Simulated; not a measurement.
`CBSCC` + `O=CO` → `CBOC=O` + `CCS`  (ligand exchange at a B–S bond)

Gas-phase electronic energies from the program, PBE0-D4/def2-TZVP geometries. CBS: MP2 limit from def2 TZ/QZ plus the TZ coupled-cluster correction, frozen cores. This one scheme is used for every species. Functionals use def2-TZVPP. B3LYP here is the variant with VWN-RPA as its local correlation; programs differ in this. One conformer a species, not always the lowest.

```tsv
level	ΔE (kJ/mol)	difference from CCSD(T)/CBS
PBE-D4	4.2	14.4
r2SCAN-D4	-2.7	7.5
PBE0-D4	-1.0	9.2
B3LYP-D4	-11.0	-0.8
ωB97X-V	-11.6	-1.4
ωB97M-V	-11.7	-1.5
B2PLYP	-12.4	-2.2
PBE	2.0	12.2
r2SCAN	-3.4	6.8
PBE0	-3.0	7.2
B3LYP	-14.6	-4.4
HF/def2-TZVPP	-31.3	-21.1
MP2/def2-TZVPP	-6.1	4.1
SCS-MP2/def2-TZVPP	-12.7	-2.5
CCSD/def2-TZVPP	-15.6	-5.4
CCSD(T)/def2-TZVPP	-11.3	-1.1
HF/def2-QZVPP	-33.0	-22.8
MP2/def2-QZVPP	-6.0	4.2
SCS-MP2/def2-QZVPP	-12.5	-2.3
HF/CBS(def2)	-33.2	-23.0
MP2/CBS(def2)	-4.9	5.3
CCSD/CBS(def2)	-14.4	-4.2
CCSD(T)/CBS	-10.2	0
```

Largest T1 diagnostic among the species: 0.016.

From PBE to PBE0 (25 % exact exchange), in def2-TZVPP and without D4, ΔE moves by −5.0 kJ/mol. In def2-TZVPP, CCSD(T) changes the Hartree–Fock value by +20.0 kJ/mol (the triples alone add +4.2 kJ/mol) and MP2 changes it by +25.3 kJ/mol.

CCSD(T)/CBS has its own doubt, a few kJ/mol and more with outer-core shells, so smaller differences from it don't rank the levels.

Wall times of runs on species here (5 to 14 atoms): PBE0-D4/def2-TZVPP single point (4 runs), 1.6 to 4.2 s each on 2 to 4 threads; B97M-V/def2-TZVPP single point (3 runs), 3.7 to 7 s each on 2 to 4 threads; MP2/def2-QZVPP single point (3 runs), 9.5 to 37 s each on 2 to 4 threads; CCSD(T)/def2-QZVPP single point, 8 min on 2 threads. They ran on various AMD EPYC, Arm Neoverse and Intel Xeon processors. The hosts were shared, and the program was a development build.
